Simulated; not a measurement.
Cm86+, 10 electrons, occupied as [Ne]. All-electron calculation, scalar-relativistic Kohn-Sham, r2SCAN, spin-polarised, spherical densities, finite nucleus; meta-GGA in the generalised Kohn-Sham scheme; Fermi nuclear charge, rms radius 5.8153 fm. Program: a radial shooting solver on a logarithmic mesh with Libxc functionals.

Radial electron density D(r) = 4 pi r^2 rho(r):

r (bohr)   D(r) (e/bohr)
0.000647           15.24
0.0007966          19.99
0.0009887          26.29
0.001217           33.91
0.001511           43.65
0.00186            54.93
0.002309           68.55
0.002842           83.16
0.003528           99.07
0.004343           113.8
0.00539            126.6
0.006637           134.3
0.008237           135.9
0.01014            130.8
0.01259            120.7
0.0155             111.4
0.01923            109.0
0.02368            118.0
0.02939            136.7
0.03618            152.2
0.04491            150.1
0.05529            123.4
0.06862            78.89
0.08449            38.43
0.1049             12.64
0.1291             2.820
0.1602            0.3440
0.1973           0.02383
0.2448         0.0006540

D(r) has 2 maxima, at r = 0.00773, 0.0398 bohr, and minima at 0.0182 bohr, inside which lie 1.97 electrons.

The calculation behind this took 0.08 s on one thread (processor not recorded).
